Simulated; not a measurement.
Reaction (hydrogenolysis of a B–N bond): `CCB(C)N` + H₂ → `CBCC` + NH₃

Calculated with an electronic-structure code (gas phase, PBE0-D4/def2-TZVP geometries, no zero-point term in ΔE). CCSD(T)/CBS adds triple-zeta CCSD(T) − MP2 to the extrapolated MP2 energy (def2 sets, frozen cores). This one scheme is used for every species. Each species was taken in one conformer, which may not be the lowest.

`CCB(C)N`:

```xyz
15

C     0.313    1.850   -0.351
C    -0.671    0.858    0.266
B    -0.177   -0.645    0.289
C     0.539   -1.293   -0.958
N    -0.396   -1.416    1.435
H    -0.089    2.866   -0.373
H     0.563    1.574   -1.379
H     1.251    1.882    0.211
H    -0.954    1.194    1.272
H    -1.602    0.878   -0.319
H     0.700   -2.371   -0.868
H     1.519   -0.827   -1.115
H    -0.025   -1.113   -1.879
H    -0.139   -2.386    1.505
H    -0.832   -1.053    2.265
```

H₂:

Z-matrix (Å, degrees):
```
H
H 1 0.746
```

`CBCC`:

Cartesian coordinates in Å:
```
C -0.587 0.717 -1.485
B 0.181 -0.528 -0.949
C 0.527 -0.797 0.549
C 0.114 0.231 1.593
H -1.607 0.370 -1.713
H -0.195 1.075 -2.441
H -0.680 1.553 -0.789
H 0.506 -1.375 -1.742
H 1.614 -0.971 0.585
H 0.120 -1.789 0.796
H 0.569 1.205 1.396
H 0.408 -0.069 2.602
H -0.970 0.379 1.599
```

NH₃:

```xyz
4

N     0.161   -0.231    0.007
H    -0.228   -0.016    0.917
H     0.685    0.582   -0.292
H    -0.618   -0.335   -0.632
```

```csv
level,ΔE (kJ/mol)
HF/def2-SVP,100.6
MP2/CBS(def2),117.5
```

Question: What does CCSD(T)/CBS give? (Best estimate.)

Answer: the program gave: +112.2 kJ/mol. The listed levels differ from it by -11.6, 5.3 kJ/mol.

Largest T1 diagnostic among the species: 0.010.

In def2-TZVPP, CCSD(T) changes the Hartree–Fock value by +22.0 kJ/mol (the triples alone add +4.7 kJ/mol) and MP2 changes it by +27.3 kJ/mol. Leaving LDA and LC-ωPBE aside and taking each functional with its dispersion term where it has one, the values, not all of them listed here, spread over 10.0 kJ/mol, from B97M-V to revPBE-D4. LDA lies +15.1 kJ/mol from PBE without D4. The D4 term adds +8.2 kJ/mol with B3LYP and +4.5 kJ/mol with PBE0; it sums over pairs of atoms, weighted by their polarisabilities, and B3LYP, whose exchange is more repulsive, gets the larger term.

CCSD(T)/CBS has its own doubt, a few kJ/mol and more with outer-core shells, so smaller differences from it don't rank the levels.

B3LYP here is the variant with VWN-RPA as its local correlation; programs differ in this.

Wall times of runs on species here (2 to 15 atoms): revPBE-D4/def2-TZVPP single point (4 runs), 0.1 to 2.6 s each; LC-wPBE/def2-TZVPP single point (2 runs), 0.75 to 3.1 s each; PBE-D4/def2-TZVPP single point (4 runs), 0.1 to 3.3 s each; B97M-V/def2-TZVPP single point (4 runs), 0.15 to 11 s each; PBE0-D4/def2-TZVP relaxation (4 runs), 0.15 to 35 s each; CCSD(T)/def2-TZVPP single point (4 runs), 0.1 s to 14 min each. They ran on 2 to 4 threads of AMD EPYC 7R13 or Arm Neoverse V1 (where recorded). Some hosts were shared, and the program was a development build.
